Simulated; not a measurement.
Reaction (redistribution): `N[Si]1(Cl)CO1` + `[SiH3][O][AlH][Br]` → `[SiH3]O[Si]1(Cl)CO1` + `[NH2][AlH][Br]`

Computed with an electronic-structure code on PBE0-D4/def2-TZVP structures; ΔE is electronic, products minus reactants. CCSD(T)/CBS adds triple-zeta CCSD(T) − MP2 to the extrapolated MP2 energy (def2 sets, frozen cores). Functionals use def2-TZVPP. B3LYP here is the variant with VWN-RPA as its local correlation; programs differ in this. For Br outer-core shells are correlated without core-valence functions, which leaves a few kJ/mol of doubt a bond. Scalar relativity is left out up to krypton. One conformer a species, not always the lowest.

```
             level  ΔE (kcal/mol)
          B3LYP-D4            3.3
           ωB97M-V            3.6
               PBE            3.6
     HF/def2-TZVPP            3.9
     HF/def2-QZVPP            3.9
    MP2/def2-QZVPP            3.9
SCS-MP2/def2-QZVPP            3.8
      HF/CBS(def2)            3.9
```

Task: What does CCSD(T)/CBS give? (An estimate is asked.)

Result: the program gave: +3.5 kcal/mol. The listed levels differ from it by -0.2, 0.1, 0.1, 0.4, 0.4, 0.4, 0.3, 0.4 kcal/mol.

Largest T1 diagnostic among the species: 0.012.

CCSD(T)/CBS has its own doubt, a few kJ/mol and more with outer-core shells, so smaller differences from it don't rank the levels.

Wall times of runs on species here (6 to 11 atoms): PBE0-D4/def2-TZVPP single point (4 runs), 2.1 to 4.4 s each; PBE0-D4/def2-TZVP vibrational analysis (2 runs), 80 s to 1.9 min each. They ran on 2 to 4 threads of Arm Neoverse V2 (where recorded). Some hosts were shared, so the times are rough. The program was a development build.
